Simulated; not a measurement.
The same group exchange along the group O, S, Se.

Calculated with an electronic-structure code (gas phase, PBE0-D4/def2-TZVP geometries, no zero-point term in ΔE). CCSD(T)/CBS is the MP2 limit (def2-TZVPP, def2-QZVPP) plus CCSD(T) − MP2 in def2-TZVPP, frozen cores. This one scheme is used for every species. Functionals use def2-TZVPP. For Se outer-core shells are correlated without core-valence functions, which leaves a few kJ/mol of doubt a bond. Scalar relativity is left out up to krypton. Each species was taken in one conformer, which may not be the lowest.

```csv
reaction,B2PLYP (kcal/mol),HF/CBS(def2) (kcal/mol),CCSD(T)/CBS(def2) (kcal/mol)
`C=CO[Si](F)(F)F` + `CC` → `C=COCC` + `F[SiH](F)F`,39.0,42.3,39.7
`C=CS[Si](F)(F)F` + `CC` → `C=CSCC` + `F[SiH](F)F`,20.1,21.9,20.2
`C=C[Se][Si](F)(F)F` + `CC` → `C=C[Se]CC` + `F[SiH](F)F`,19.6,21.5,19.9
```

Largest T1 diagnostic: 0.012, for `C=CS[Si](F)(F)F`.

Wall time of a run on species here: CCSD(T)/def2-QZVPP single point, 4.8 min. It ran on 2 threads (processor not recorded). Development build of the program.
